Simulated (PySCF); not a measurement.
Spectrum to structure. Level of theory: TDDFT CAM-B3LYP/def2-SVPD, vertical, gas phase, core orbitals frozen in the response (PySCF 2.14.0, density-fitted response routines). Geometries: PBE0-D3(BJ)/def2-SVP, one conformer each. Relativistic effects are left out although some hold elements past zinc.

```
state  λ (nm)       f
   S1   253.3  0.0010
   S2   217.3   0.037
   S3   194.1   0.011
   S4   193.0  0.0011
   S5   184.1  0.0043
   S6   182.9  0.0015
```

Question: Which candidate is it?
A. `C1=C[C@H]2CC[C@@H]1C2`
B. `C[Se](C)(=O)=O`
C. `C#C[Si](C)(C)C`
D. `C#CC[C@H](C)[SeH]`

Answer: D. Its S1, at 4.89 eV, is the lowest among the candidates; the nearest of the others has S1 at 6.06 eV. S1 is HOMO→LUMO (69%), HOMO→LUMO+2 (20%). Löwdin shares by element: HOMO selenium 77%, carbon 7% or more, hydrogen 6% or more; LUMO selenium 53%, carbon 13% or more, hydrogen 8% or more (atoms not listed hold the other 26%). At the same level the other candidates give, for their lowest levels:
- `C[Se](C)(=O)=O`: 182 nm (f 0.090); 179 nm (f 0.024); 176 nm (f 0.000); 168 nm (f 0.064); 161 nm (f 0.000); T1 6.04 eV; HOMO -9.70, LUMO 0.36 eV
- `C1=C[C@H]2CC[C@@H]1C2`: 189 nm (f 0.129); 183 nm (f 0.037); 163 nm (f 0.011); 162 nm (f 0.001); 162 nm (f 0.001); T1 4.05 eV; HOMO -8.16, LUMO 1.39 eV
- `C#C[Si](C)(C)C`: 204 nm (f 0.000); 196 nm (f 0.004 summed over 2 states); 161 nm (f 0.182 summed over 2 states); 150 nm (f 0.020 summed over 2 states); 147 nm (f 0.562); T1 4.97 eV; HOMO -9.21, LUMO 1.14 eV

The values belong to the conformer `[CH:1]#[C:2][CH2:3][C@H:4]([CH3:5])[SeH:6]`: C2–C3–C4–C5 61°, H–Se6–C4–C3 58°.
Triplets come from the Tamm–Dancoff approximation.

Time and hardware: 4 timed runs behind this (TDDFT CAM-B3LYP/def2-SVPD; inputs of 11 to 17 atoms) needed 91 s to 2.3 min of wall time each, on one thread of Intel Xeon at 2.5 GHz (where recorded). Some hosts were shared, so the times are rough.
